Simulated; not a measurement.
PBE exchange is replaced step by step with exact exchange (0 % is PBE, 25 % PBE0; no dispersion term), basis def2-TZVP. System: AlMe3 (C3H9Al). Total charge 0; singlet. Geometry: PBE-D4/def2-SVP.

Geometry of the singlet:

Cartesian coordinates in Å:
```
Al -0.006 0.005 0.006
C 0.751 -0.944 1.561
H 1.615 -0.427 2.027
H 1.089 -1.965 1.273
H -0.018 -1.096 2.352
C -1.593 -0.720 -0.917
H -1.350 -0.976 -1.973
H -2.405 0.038 -0.972
H -2.012 -1.631 -0.442
C 0.836 1.669 -0.639
H 0.313 2.135 -1.499
H 1.888 1.484 -0.949
H 0.892 2.428 0.172
```

| exact exchange (%) | HOMO (eV) | LUMO (eV) | gap (eV) |
| --- | --- | --- | --- |
| 0 | -6.28 | -1.18 | 5.10 |
| 5 | -6.53 | -1.02 | 5.51 |
| 10 | -6.78 | -0.87 | 5.92 |
| 15 | -7.04 | -0.71 | 6.33 |
| 25 | -7.55 | -0.40 | 7.15 |
| 35 | -8.06 | -0.09 | 7.98 |
| 50 | -8.85 | 0.37 | 9.22 |

Time and hardware: 7 timed runs behind this (inputs of 13 atoms) took 1.5 to 1.9 s of wall time each (median 1.8 s), on 4 threads of Arm Neoverse V1. Among them: PBE-D4/def2-TZVP single point, 1.5 s. The hosts were shared, so the times are rough. The program was a development build.
